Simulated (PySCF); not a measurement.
Si, charge +1, doublet; BHANDHLYP/def2-TZVP, TDA in PySCF.

Starting point, a job that works:

Here is a job for PySCF.
```python
from pyscf import gto, scf, dft, tdscf

mol = gto.M(
    atom='''
Si    0.000000    0.000000    0.000000
''',
    basis='def2-tzvp',
    charge=1,
    spin=1,
    verbose=4,
)

mf = dft.UKS(mol)
mf.xc = 'bhandhlyp'
mf.kernel()
td = mf.TDA()
td.nstates = 5
td.kernel()
td.analyze()
```

It converges to -289.08358 Eh.

Edit:
```diff
 ''',
-    basis='def2-tzvp',
+    basis='sto-3g',
     charge=1,
```

Q: What does the program do after this edit?

A: A minimal basis was used for excited states. The run ends without an error and gives excitation energies of 0.03, 0.03, 6.75, 6.75, 10.05 eV, where the def2-TZVP input gives 0.14, 0.14, 5.75, 5.75, 7.71 eV. In both runs the lowest two roots are not real excitations: they are the other components of the degenerate ²P ground term, which should lie at zero without spin–orbit coupling and are lifted by TDA on a symmetry-broken reference with one 3p orbital occupied.

Edit:
```diff
 td.nstates = 5
+td.analyze()
 td.kernel()
-td.analyze()
```

Q: Predict the outcome of the edited job.

A: td.analyze() was called ahead of td.kernel(). The run stops with an error: `TypeError: unsupported operand type(s) for *: 'NoneType' and 'float'`.
